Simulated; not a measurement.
Input (PBE0/def2-TZVPD):

Input:
```yaml
crystal:
  periodic: [false, false, false]
  atoms:
    - {symbol: O, position_ang: [-0.00000000, -0.00000000, -0.11564266]}
    - {symbol: H, position_ang: [0.00000000, 0.00000000, 0.92514126]}
basis:
  gaussian:
    orbitals: def2-TZVPD
hamiltonian:
  xc: {name: PBE0}
total_charge: 2
magnetization: {spin_polarized: true, initial_magnetization: 3}
```

End of the output:

```
integrals: 0.00 GiB planned
235 factors; their error is unknown
mean field: 0.09 GiB planned
mean field evaluation 1: about -2013.9400 eV, gradient 3.0e1 eV
mean field evaluation 2: about -2015.9664 eV, gradient 1.4e1 eV
mean field evaluation 4: about -2016.4800 eV, gradient 2.9e-1 eV
mean field evaluation 8: about -2016.4921 eV, gradient 1.5e-3 eV
mean field -2016.49205692 eV, -74.1047162644 hartree, gradient 1.7e-5 eV, S^2 3.751544; 0 other end points of the search recorded, 0 dependent functions left out
reference -2016.49206453 eV, -74.1047165441 hartree; 5, 2 occupied and 44, 47 virtual orbitals, 235 factors
Total energy: -2016.49206453 eV, -74.1047165441 hartree
```

This state (charge 2, quartet) is run at the relaxed geometry of the species with charge 1 and multiplicity 3.
